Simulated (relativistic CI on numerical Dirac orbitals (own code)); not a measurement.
Computed by Dirac-Coulomb-Breit CI, orbitals from a KLI potential per configuration, a model potential for QED, unscaled Slater integrals (own radial code, finite nucleus).

Configuration list (outside the closed core [Ne]): 3s2 3p6 3d2, 3s2 3p5 3d3, 3s 3p6 3d3, 3s2 3p6 3d 4s, 3s2 3p6 3d 4p, 3s2 3p6 3d 4d, 3s2 3p5 3d2 4s, 3s2 3p6 3d 4f, 3s2 3p5 3d2 4p, 3s2 3p5 3d2 4d, 3s2 3p6 4s2, 3s 3p6 3d2 4s, 3s2 3p6 4s 4p, 3p6 3d3 4p, 3s 3p6 3d2 4p, 3s2 3p6 3d 5s, 3s2 3p6 3d 5d, 3s2 3p6 3d 5g, 3p6 3d4, 3p5 3d5, 3p5 3d4 4s, 3p6 3d3 4s, 3p5 3d3 4s2, 3s2 3p6 4s 4d, 3s2 3p5 4s2 4d, 3s2 3p6 4p2, 3s2 3p5 4s 4p2, 3s 3p6 3d 4s2, 3s 3p6 4s2 4p, 3s 3p6 4s2 4d. Double excitations out of closed p, d and f shells are left out; levels of such configurations are missing from the list, as are those of other unlisted configurations, and high levels can miss mixing partners. These lack a partner that the ground configuration has and come out too high: 3s2 3p5 3d2 4p, 3s2 3p5 3d2 4d.

At this charge energies of transitions that change n are usually good to better than 1 %, and those within a shell (Δn = 0) to a few per cent.

Outline of the computed level scheme of Th LXXI. Lowest level of each configuration: 3s2 3p6 3d2 3F_2 at 0.000 eV; 3s2 3p5 3d3 3D°_2 at 355.370 eV.

Some strong electric-dipole decays among the lowest 45 levels: 3s2 3p5 3d3 3D°_1 → 3s2 3p6 3d2 3P_0 (2.8e+12 s⁻¹); 3s2 3p5 3d3 3F°_2 → 3s2 3p6 3d2 3F_2 (2.6e+12 s⁻¹); 3s2 3p5 3d3 3D°_1 → 3s2 3p6 3d2 3F_2 (2.5e+12 s⁻¹); 3s2 3p5 3d3 3G°_3 → 3s2 3p6 3d2 3F_2 (2.1e+12 s⁻¹); 3s2 3p5 3d3 3D°_3 → 3s2 3p6 3d2 3F_2 (9.7e+11 s⁻¹); 3s2 3p5 3d3 3D°_1 → 3s2 3p6 3d2 3F_2 (4.4e+11 s⁻¹); 3s2 3p5 3d3 3P°_2 → 3s2 3p6 3d2 3F_2 (3.0e+11 s⁻¹); 3s2 3p5 3d3 3D°_2 → 3s2 3p6 3d2 3P_1 (1.5e+11 s⁻¹).

LS names give the leading component of a level, which can be under half, so a name can repeat, a term be missing and a line seem to break the LS rules.

Run time: the calculation behind this took 2.9 s on one thread of Intel Xeon Platinum 8375C (Ice Lake). The host was shared with other jobs.
